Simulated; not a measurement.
A nudged elastic band was laid between two geometries of CH$_{4}$Cl$_{2}$Si (8 atoms, charge 0, multiplicity 1).

Computed with RKS PBE-D4/def2-SVP.

| Quantity | Value |
| --- | --- |
| movable images | 5 |
| climbing image | yes |
| spring | 5.0 eV/Å² |
| optimiser | quadratic models (default) |
| start path | through a guess of the saddle point |
| force threshold | 0.03 eV/Å |
| iteration limit | 60 |
| end points | relaxed |

Initial state:

```xyz
8
Properties=species:S:1:pos:R:3
Si 0.077 0.017 0.220
H -0.231 -0.161 1.674
Cl 2.137 0.217 0.030
C -0.765 1.498 -0.545
H -1.866 1.385 -0.489
H -0.473 2.425 -0.010
H -0.473 1.598 -1.609
Cl -0.529 -1.707 -0.771
```

Final state:

```xyz
8
Properties=species:S:1:pos:R:3
Si -0.657 -0.112 0.437
H 1.106 -0.117 1.353
Cl 2.258 0.293 0.720
C -0.919 1.466 -0.589
H -2.000 1.553 -0.840
H -0.619 2.366 -0.014
H -0.358 1.432 -1.546
Cl -0.935 -1.608 -1.022
```

**Question.** Which bonds break or form, and what moves?

**Answer.** Bonds broken: Si1–H2, Si1–Cl3. Bonds formed: H2–Cl3. CH4Cl2Si becomes CH3ClSi + ClH.

**Question.** What energy profile does the band end with?

**Answer.** The forces met the threshold. The highest image is number 5 of 0 to 6, 2.68 eV above the first end and 0.01 eV above the last; the last end lies 2.66 eV above the first. A vibrational analysis at the climbing image gives one clearly imaginary mode, 222i cm⁻¹: a first-order saddle point. The orbitals stay closed-shell, which can raise the energy where a bond breaks towards radicals; this wasn't checked here.

```json
{"image": "0", "path coordinate (Å)": "0.00", "energy (eV)": "0.00", "Si1–H2 (Å)": "1.50", "Si1–Cl3 (Å)": "2.08", "H2–Cl3 (Å)": "2.91"}
{"image": "1", "path coordinate (Å)": "0.37", "energy (eV)": "0.07", "Si1–H2 (Å)": "1.49", "Si1–Cl3 (Å)": "2.08", "H2–Cl3 (Å)": "2.77"}
{"image": "2", "path coordinate (Å)": "0.73", "energy (eV)": "0.49", "Si1–H2 (Å)": "1.48", "Si1–Cl3 (Å)": "2.12", "H2–Cl3 (Å)": "2.45"}
{"image": "3", "path coordinate (Å)": "1.10", "energy (eV)": "1.46", "Si1–H2 (Å)": "1.48", "Si1–Cl3 (Å)": "2.27", "H2–Cl3 (Å)": "2.10"}
{"image": "4", "path coordinate (Å)": "1.46", "energy (eV)": "2.42", "Si1–H2 (Å)": "1.56", "Si1–Cl3 (Å)": "2.51", "H2–Cl3 (Å)": "1.79"}
{"image": "5", "path coordinate (Å)": "1.83", "energy (eV)": "2.68", "Si1–H2 (Å)": "1.76", "Si1–Cl3 (Å)": "2.74", "H2–Cl3 (Å)": "1.48"}
{"image": "6", "path coordinate (Å)": "2.12", "energy (eV)": "2.66", "Si1–H2 (Å)": "1.99", "Si1–Cl3 (Å)": "2.96", "H2–Cl3 (Å)": "1.38"}
```

**Question.** What is the geometry of the highest image?

**Answer.** 
```xyz
8
Properties=species:S:1:pos:R:3:forces:R:3
Si -0.562 -0.097 0.427 0.00 0.01 0.00
H 0.935 -0.123 1.356 0.00 0.00 0.00
Cl 2.144 0.293 0.607 0.00 0.00 0.00
C -0.894 1.474 -0.577 0.01 0.00 0.00
H -1.980 1.534 -0.804 0.00 0.00 0.00
H -0.602 2.374 0.001 0.00 0.00 0.00
H -0.344 1.458 -1.539 0.00 0.00 0.00
Cl -0.820 -1.640 -0.973 0.00 0.00 0.00
```

**Question.** What are the harmonic wavenumbers there?

**Answer.** 222i, 83, 128, 131, 214, 480, 568, 602, 652, 746, 847, 1190, 1353, 1363, 1366, 2967, 3069, 3090 cm⁻¹.

The run took 58 s on 2 threads of Arm Neoverse V2 (shared host), peak memory 0.13 GiB.
